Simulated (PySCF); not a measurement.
Successive ionisation energies of neptunium

Calculated with PySCF 2.14, two-component X2C-1e (Gaussian nucleus, no Breit or QED terms), each ion in its own even-tempered basis; GMP2 freezes the deep shells of the larger ions and drops the highest virtual spinors; eV.

```
    ion  configuration  GHF (spin-free)  GHF (screened spin-orbit)  GMP2 (screened spin-orbit)         NIST         kind
Np(71+)       [Ar] 3d4           8780.2                     8894.9                      8895.7    8890 ± 60  theoretical
Np(72+)       [Ar] 3d3           8964.4                     9076.2                      9077.1    9070 ± 70  theoretical
Np(73+)       [Ar] 3d2           9150.1                     9275.5                      9275.4    9270 ± 90  theoretical
Np(74+)       [Ar] 3d1           9325.3                     9459.6                      9459.3    9450 ± 90  theoretical
Np(75+)           [Ar]          10267.8                     9977.6                      9978.9   9970 ± 100  theoretical
Np(76+)   [Ne] 3s2 3p5          10425.2                    10137.0                     10138.4  10130 ± 110  theoretical
Np(77+)   [Ne] 3s2 3p4          10583.6                    10311.3                     10312.0  10300 ± 120  theoretical
Np(78+)   [Ne] 3s2 3p3          10795.5                    10472.8                     10473.6  10470 ± 120  theoretical
Np(79+)   [Ne] 3s2 3p2          10955.8                    11751.4                     11753.2  11730 ± 140  theoretical
Np(80+)   [Ne] 3s2 3p1          11117.6                    11945.7                     11945.5  11930 ± 150  theoretical
Np(81+)       [Ne] 3s2          12336.6                    12333.8                     12337.8  12320 ± 160  theoretical
Np(82+)       [Ne] 3s1          12518.4                    12515.6                     12516.5  12500 ± 170  theoretical
```
